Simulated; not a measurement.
The gradient vanishes at this geometry of [MoH5]+.

```xyz
6

Mo     0.0000     0.0000     0.3271
H      0.0000     0.0000     1.9997
H      1.3581    -0.3382    -0.5816
H     -0.3382     1.3581    -0.5816
H     -1.3581     0.3382    -0.5816
H      0.3382    -1.3581    -0.5816
```
Charge +1, spin multiplicity 1.

Problem. Minimum or saddle, according to PBE-D3(BJ)/def2-TZVP with def2 ECPs, restricted as run?

Solution. First-order saddle, 598i cm⁻¹. Harmonic wavenumbers (cm⁻¹): 598i, 463, 517, 832, 994, 1029 (the lowest ones). The lowest imaginary mode moves mainly H4, H3, H6, H5, H2. Stepping along it and relaxing lowers the energy by 5.53 kcal/mol: the bonds are kept, in a shape that is five-coordinate with largest angles of 120° and 120° (that point against this one: sorted bond angles differing by up to 26°), and the point group is then Cs (minimum). The finite-difference Hessian keeps the D3 coordination weights fixed.
